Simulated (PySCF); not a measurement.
Input for PySCF:
```python
from pyscf import gto, scf, dft

mol = gto.M(
    atom='''
F     0.70100000    0.00000000    0.00000000
F    -0.70100000    0.00000000    0.00000000
''',
    basis='6-311g**',
    spin=2,
    verbose=4,
)

mf = dft.UKS(mol)
mf.xc = 'pw6b95'
mf.kernel()
```

Question: What does this run give for the total energy, <S^2>, Mulliken (on the basis functions themselves) charges in atom order, dipole moment, HOMO energy, nuclear repulsion energy?

Answer: 
| Property | Result |
|---|---|
| total energy | -199.649827 Ha |
| <S^2> | 2.007 |
| Mulliken (on the basis functions themselves) charges in atom order | F1 0.00, F2 0.00 |
| dipole moment | 0.00 D |
| HOMO energy | -8.57 eV |
| nuclear repulsion energy | 30.5730 Eh |

These values belong to triplet F2, as `spin=2` sets it. This is an excited state: the ground state of F2 is a singlet. The SCF solution isn't shown to be the lowest triplet either.
